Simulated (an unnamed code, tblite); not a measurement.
Forces on Si(NMe2)2H2 (C4H14N2Si) at its PBE-D4/def2-SVP geometry. The state is a singlet with charge 0.

The xTB rows come from tblite. Another isomer (singlet) lies 1.49 eV lower at PBE0-D4/def2-TZVP; other spin states weren't run for this one.

GFN1-xTB (tblite), largest force 1.39 eV/Å:

```xyz
21
positions Å, forces eV/Å
C    -0.965   -2.030    0.944   -0.434   -1.315   -0.058
C    -2.203    0.061    1.064   -1.368    0.257    0.036
C     1.959   -0.187   -1.450    0.746   -0.568   -1.016
C     0.713    1.900   -1.355   -0.188    0.991   -0.946
N    -0.910   -0.592    1.115    0.939    0.560   -0.178
N     1.213    0.748   -0.632   -0.450   -0.316    0.958
Si    0.589    0.303    0.946    0.407    0.216    0.659
H    -1.619   -2.503    1.715    0.329    0.312   -0.351
H     0.046   -2.473    1.049   -0.436    0.298   -0.052
H    -1.366   -2.338   -0.054    0.224    0.318    0.533
H    -2.098    1.148    1.257    0.048   -0.521   -0.099
H    -2.717   -0.058    0.077    0.415   -0.002    0.513
H    -2.893   -0.351    1.838    0.415    0.169   -0.359
H     1.345   -0.646   -2.265    0.233    0.333    0.518
H     2.361   -1.013   -0.828   -0.244    0.419   -0.219
H     2.827    0.313   -1.943   -0.452   -0.189    0.297
H     0.202    2.602   -0.664    0.242   -0.397   -0.251
H     1.545    2.460   -1.845   -0.367   -0.328    0.290
H    -0.015    1.632   -2.162    0.425    0.012    0.505
H     1.644   -0.586    1.542   -0.675    0.598   -0.354
H     0.342    1.608    1.650    0.190   -0.847   -0.427
```

GFN2-xTB (tblite), largest force 0.70 eV/Å:

```
C -0.067 -0.421 0.013
C -0.404 0.144 0.049
C 0.267 -0.205 -0.255
C -0.067 0.348 -0.232
N 0.274 0.162 -0.161
N -0.220 -0.146 0.238
Si 0.002 0.011 0.011
H 0.314 0.370 -0.374
H -0.584 0.385 -0.060
H 0.206 0.299 0.499
H 0.053 -0.689 -0.122
H 0.388 -0.006 0.480
H 0.457 0.130 -0.388
H 0.217 0.315 0.483
H -0.311 0.556 -0.296
H -0.507 -0.156 0.307
H 0.327 -0.516 -0.340
H -0.363 -0.393 0.295
H 0.400 0.009 0.471
H -0.497 0.412 -0.282
H 0.115 -0.609 -0.334
```

PBE-D4/def2-TZVP (unnamed code), largest force 0.46 eV/Å:

```
C -0.024 -0.369 -0.050
C -0.340 0.164 -0.017
C 0.187 -0.233 -0.216
C -0.128 0.287 -0.194
N 0.400 0.228 0.003
N -0.123 -0.098 0.429
Si -0.178 -0.081 -0.278
H 0.167 0.157 -0.185
H -0.256 0.144 -0.022
H 0.103 0.116 0.248
H 0.003 -0.293 -0.048
H 0.166 0.012 0.240
H 0.210 0.087 -0.190
H 0.126 0.136 0.223
H -0.119 0.232 -0.141
H -0.235 -0.100 0.148
H 0.140 -0.203 -0.157
H -0.191 -0.169 0.144
H 0.189 0.032 0.220
H -0.116 0.085 -0.073
H 0.020 -0.135 -0.083
```

Wall times with 21 atoms in the input: PBE-D4/def2-TZVP single point in the unnamed code, 6 s on 4 threads, on Arm Neoverse V1. The hosts were shared, and the unnamed code was a development build.
